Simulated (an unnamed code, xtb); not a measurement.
System: sum formula GaHCl₂, net charge 0, singlet state. SMILES: [Cl][GaH][Cl]

Atoms: Cl1, Ga2, Cl3, H4. Bonds: Cl1-Ga2, Ga2-Cl3, Ga2-H4.

Optimised bond lengths (Å) and angles (degrees) at several levels: GFN-FF with xtb; GFN1-xTB with xtb; SVWN5/def2-TZVP with the unnamed code; r2SCAN/def2-TZVP with the unnamed code; B3LYP-D3(BJ)/def2-TZVP with the unnamed code; PBE0/def2-TZVP with the unnamed code; MP2/def2-TZVP (frozen core, Ga 3d included in the core) with the unnamed code.

| coordinate | GFN-FF | GFN1-xTB | SVWN5/def2-TZVP | r2SCAN/def2-TZVP | B3LYP-D3(BJ)/def2-TZVP | PBE0/def2-TZVP | MP2/def2-TZVP |
|---|---|---|---|---|---|---|---|
| Cl1-Ga2 | 2.146 | 2.129 | 2.111 | 2.127 | 2.144 | 2.129 | 2.143 |
| Ga2-Cl3 | 2.146 | 2.129 | 2.111 | 2.127 | 2.144 | 2.129 | 2.143 |
| Ga2-H4 | 1.577 | 1.514 | 1.543 | 1.539 | 1.546 | 1.545 | 1.557 |
| Cl1-Ga2-Cl3 | 120.6 | 113.0 | 114.6 | 115.0 | 115.2 | 115.3 | 115.6 |
| Cl1-Ga2-H4 | 119.7 | 123.5 | 122.7 | 122.5 | 122.4 | 122.4 | 122.2 |
